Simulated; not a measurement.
The numbers below are computed, except where a source is named.
Excited configurations of Am+: one electron is placed in a higher orbital outside [Rn] 5f7. The ground configuration is [Rn] 5f7 7s1. Code: a radial shooting solver on a logarithmic mesh with Libxc functionals. Model: scalar-relativistic Kohn-Sham, LDA (Slater exchange, Perdew-Wang correlation), spin-polarised, spherical densities, finite nucleus; open shells are filled with parallel spins first (spin-orbit coupling, left out, can overturn this in heavy ions); Fermi nuclear charge, rms radius 5.9048 fm. Excitation = E - E(ground); binding = E(ion) - E, where the ion is the core of charge +2; n* = 2/sqrt(2 binding) in atomic units, and the quantum defect is n - n*.

outer orbital,excitation (eV),binding (eV),n*,quantum defect,eigenvalue (eV)
6d,2.280,10.177,2.312,3.688,-6.748
6f,8.884,3.573,3.903,2.097,-2.582
7p,4.249,8.208,2.575,4.425,-6.305
7d,7.780,4.677,3.411,3.589,-3.578
7f,10.073,2.385,4.777,2.223,-1.836

The Delta-SCF ionisation energy is 12.457 eV (NIST Atomic Spectra Database: 11.7 eV, semi-empirical). Self-interaction in the functional shifts the binding energies and quantum defects, so they are the method's values and not measured ones. Open shells are spherical and high-spin; term and fine-structure splittings are not resolved. Spin-orbit splitting is averaged out at the scalar-relativistic level.

Time and hardware: 7 timed runs behind this took 0.36 to 0.38 s of wall time each (median 0.36 s), on one thread (processor not recorded).
